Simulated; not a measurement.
The same molecule with X = B, Al, In. PBE0-D4/def2-TZVP geometries, multiplicity 1. Each molecule was computed in one conformer, which needn't be the lowest.

Elements past krypton have def2 core potentials.

```
 X        molecule  mean X–H bond length / Å  mean X–O bond length / Å  HOMO energy (PBE/def2-TZVPP) / eV  LUMO energy (PBE/def2-TZVPP) / eV  HOMO–LUMO gap (ωB97M-V/def2-TZVPP) / eV
 B         `BOC=C`                     1.197                     1.350                              -6.43                              -1.84                                    10.82
In  `C=C[O][InH2]`                     1.702                     2.016                              -5.19                              -2.52                                     8.15
```

Question: Give the row for X = Al, `C=C[O][AlH2]`. (An estimate is asked.)

Answer: the program gave:
```csv
X,molecule,mean X–H bond length / Å,mean X–O bond length / Å,HOMO energy (PBE/def2-TZVPP) / eV,LUMO energy (PBE/def2-TZVPP) / eV,HOMO–LUMO gap (ωB97M-V/def2-TZVPP) / eV
Al,`C=C[O][AlH2]`,1.577,1.700,-5.68,-2.06,9.33
```

From B to In the mean X–H bond length rises at each step, by 0.505 Å in all; the mean X–O bond length rises at each step, by 0.666 Å in all; the HOMO energy (PBE/def2-TZVPP) rises at each step, by 1.24 eV in all; the LUMO energy (PBE/def2-TZVPP) falls at each step, by 0.68 eV in all; the HOMO–LUMO gap (ωB97M-V/def2-TZVPP) falls at each step, by 2.67 eV in all. Bonds lengthen as the atom grows down the group.

Positive LUMOs are unbound, so they and the gaps depend on the basis.

Wall times of runs on species here (9 atoms): PBE0-D4/def2-TZVPP single point (3 runs), 0.9 to 3.2 s each on 2 to 4 threads; PBE0-D4/def2-TZVP vibrational analysis (3 runs), 33 s to 2.1 min each on 2 to 4 threads, plus one NVIDIA H100 GPU for one of the runs. They ran on AMD EPYC 7R13 or Arm Neoverse V1 (where recorded). Some hosts and some GPUs were shared, and the program was a development build.
